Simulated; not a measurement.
Reactions of H$_{6}$O$_{2}$SSi$_{2}$ (`O[SiH2][SiH](O)S`).

Program: an electronic-structure code. Geometries: PBE0-D4/def2-TZVP. ΔE: electronic, gas phase. CCSD(T)/CBS adds triple-zeta CCSD(T) − MP2 to the extrapolated MP2 energy (def2 sets, frozen cores). This one scheme is used for every species. Functionals use def2-TZVPP. B3LYP here is the variant with VWN-RPA as its local correlation; programs differ in this. Open shells (•) are unrestricted, without spin–orbit coupling. One conformer a species, not always the lowest.

```json
{"reaction": "`O[SiH2][SiH](O)S` + H₂ → `O[SiH2][SiH2]O` + H₂S", "PBE-D4 (eV)": "0.65", "CCSD/CBS(def2) (eV)": "0.52", "ωB97X-V (eV)": "0.54", "B3LYP-D4 (eV)": "0.58"}
{"reaction": "`O[SiH2][SiH](O)S` + HCl → `O[SiH2][SiH](O)Cl` + H₂S", "PBE-D4 (eV)": "-0.32", "CCSD/CBS(def2) (eV)": "-0.40", "ωB97X-V (eV)": "-0.40", "B3LYP-D4 (eV)": "-0.38"}
{"reaction": "`O[SiH2][SiH](O)S` + H–F → `O[SiH2][SiH](O)F` + H₂S", "PBE-D4 (eV)": "-0.66", "CCSD/CBS(def2) (eV)": "-0.83", "ωB97X-V (eV)": "-0.84", "B3LYP-D4 (eV)": "-0.83"}
{"reaction": "`O[SiH2][SiH](O)S` + H₂ → `O[SiH]([SiH3])S` + H₂O", "PBE-D4 (eV)": "0.61", "CCSD/CBS(def2) (eV)": "0.60", "ωB97X-V (eV)": "0.65", "B3LYP-D4 (eV)": "0.68"}
{"reaction": "`O[SiH2][SiH](O)S` + SiH₄ → `O[SiH](S)[SiH2][SiH3]` + H₂O", "PBE-D4 (eV)": "0.58", "CCSD/CBS(def2) (eV)": "0.78", "ωB97X-V (eV)": "0.80", "B3LYP-D4 (eV)": "0.81"}
{"reaction": "`O[SiH2][SiH](O)S` + CH₄ → `C[SiH](O)[SiH2]O` + H₂S", "PBE-D4 (eV)": "0.82", "CCSD/CBS(def2) (eV)": "0.76", "ωB97X-V (eV)": "0.76", "B3LYP-D4 (eV)": "0.80"}
{"reaction": "`O[SiH2][SiH](O)S` + H₂O → `O[SiH](O)S` + silanol", "PBE-D4 (eV)": "-0.95", "CCSD/CBS(def2) (eV)": "-1.23", "ωB97X-V (eV)": "-1.20", "B3LYP-D4 (eV)": "-1.16"}
{"reaction": "`O[SiH2][SiH](O)S` + HCl → `O[SiH2][SiH](S)Cl` + H₂O", "PBE-D4 (eV)": "-0.12", "CCSD/CBS(def2) (eV)": "-0.07", "ωB97X-V (eV)": "-0.04", "B3LYP-D4 (eV)": "-0.05"}
{"reaction": "`O[SiH2][SiH](O)S` → `[SH]`• + `O[SiH][SiH2]O`•", "PBE-D4 (eV)": "4.00", "CCSD/CBS(def2) (eV)": "4.00", "ωB97X-V (eV)": "4.09", "B3LYP-D4 (eV)": "3.88"}
{"reaction": "`O[SiH2][SiH](O)S` + CH₃SH → `CS[SiH](O)S` + silanol", "PBE-D4 (eV)": "-0.66", "CCSD/CBS(def2) (eV)": "-0.78", "ωB97X-V (eV)": "-0.74", "B3LYP-D4 (eV)": "-0.73"}
```

Question: Give the CCSD(T)/CBS values in the same order. (An estimate is asked.)

Answer: The calculation gave: 0.58, -0.38, -0.78, 0.63, 0.74, 0.77, -1.19, -0.08, 4.11, -0.79 eV.

Largest T1 diagnostic: 0.015, for `O[SiH][SiH2]O`•.

Wall times of runs on species here (2 to 13 atoms): PBE-D4/def2-TZVPP single point (21 runs), 0.1 to 4.3 s each on 2 to 4 threads; PBE0-D4/def2-TZVPP single point (21 runs), 0.05 to 6 s each on 2 to 4 threads; B3LYP-D4/def2-TZVPP single point (21 runs), 0.1 to 9.1 s each on 2 to 4 threads; CCSD(T)/def2-TZVPP single point (21 runs), 0.1 s to 7.5 min each on 2 to 4 threads, plus one NVIDIA H100 GPU for one of the runs; PBE0-D4/def2-TZVP vibrational analysis (15 runs), 0.15 s to 3 min each on 2 to 4 threads; PBE0-D4/def2-TZVP relaxation (21 runs), 0.15 s to 1.7 min each on 2 to 4 threads. They ran on various AMD EPYC, Arm Neoverse and Intel Xeon processors (where recorded). Some hosts and some GPUs were shared with other jobs. The program was a development build.
